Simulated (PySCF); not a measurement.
BF3H2O, neutral, multiplicity 1. Atoms are numbered in the order given.

```xyz
7

B     -0.2865     0.0393     0.0000
F     -0.3172     0.7524    -1.1491
F     -0.3172     0.7524     1.1491
F     -0.9115    -1.1433     0.0000
O      1.4554    -0.4299     0.0000
H      1.8516    -0.0055     0.7782
H      1.8516    -0.0055    -0.7782
```

Geometry: B3LYP-D3(BJ)/def2-SVP.

These are KT2/pcSseg-1 (PySCF) values and carry that method's errors.

GIAO shieldings, no solvent; atoms listed in one row are averaged. δ = σ(ref) − σ: ¹¹B against BF3 (σ = 89.8 ppm); ¹⁹F against CFCl3 (σ = 127.1 ppm); ¹⁷O against H2O (σ = 330.4 ppm); ¹H against TMS (σ = 31.47 ppm), references at their B3LYP-D3(BJ)/def2-TZVP geometries, non-relativistic.

Computed chemical shifts:
| nucleus | atoms | count | δ (ppm) |
|---|---|---|---|
| ¹¹B | B1 | 1 | -7.8 |
| ¹⁹F | F4 | 1 | -187.2 |
| ¹⁹F | F2, F3 | 2 | -188.7 |
| ¹⁷O | O5 | 1 | 74.9 |
| ¹H | H6, H7 | 2 | 3.17 |
